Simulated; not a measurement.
Values are calculated unless marked as measured or tabulated.
Species: Fm73+. Configuration: [Ar] 3d9.

Level of theory: Dirac Kohn-Sham, PBE, spin-unpolarised, spherical densities, finite nucleus; open shells fill j = l - 1/2 first; Fermi nuclear charge, rms radius 5.89 fm (estimated from 0.836 A^(1/3) + 0.57 fm) (a radial shooting solver on a logarithmic mesh with Libxc functionals).

Energy parts (eV):
| part | energy |
|---|---|
| total | -803390.57 |
| kinetic | 1066038.42 |
| electron-nucleus | -1966236.37 |
| Hartree | 106477.05 |
| exchange-correlation | -9669.67 |

Orbitals (lengths in bohr, moments of r in powers of bohr):
orbital  occ.  eigenvalue (eV)  <1/r>  small-component weight
1s1/2       2        -147467.4  143.4                1.55e-01
2s1/2       2        -32619.01  37.15                3.74e-02
2p1/2       2        -31795.39  37.21                3.77e-02
2p3/2       4        -25906.78  25.21                3.07e-02
3s1/2       2        -11958.35  13.72                1.36e-02
3p1/2       2        -11593.67  13.65                1.36e-02
3p3/2       4        -10126.84  10.45                1.16e-02
3d3/2       4        -9585.313  10.31                1.14e-02
3d5/2       5        -9295.515  9.728                1.10e-02
4s1/2       0        -6047.428  6.720                6.52e-03
4p1/2       0        -5886.524  6.655                6.45e-03
4p3/2       0        -5349.660  5.499                5.81e-03

The highest occupied level is 3d5/2 at -9295.5 eV. For comparison, the ionisation energy in NIST's Atomic Spectra Database is 9370 eV (theoretical). In exact Kohn-Sham theory the highest level is minus the ionisation energy, but local and semilocal functionals leave it too shallow, through self-interaction and a potential that decays too fast; potentials with the right tail come closer. The electron density at the nucleus is 1.203e+07 e/bohr^3. Summed over all electrons, <r^2> = 0.3275 bohr^2, which gives a Langevin (diamagnetic) susceptibility term of -0.259 x 10^-6 cm^3/mol. The density falls to 0.001 e/bohr^3 at r = 0.46 bohr.

Beside tabulated values, note that spin-unpolarised runs miss the spin-polarisation part of the exchange energy of open shells.

The calculation behind this needed 0.08 s of wall time on one thread (processor not recorded).
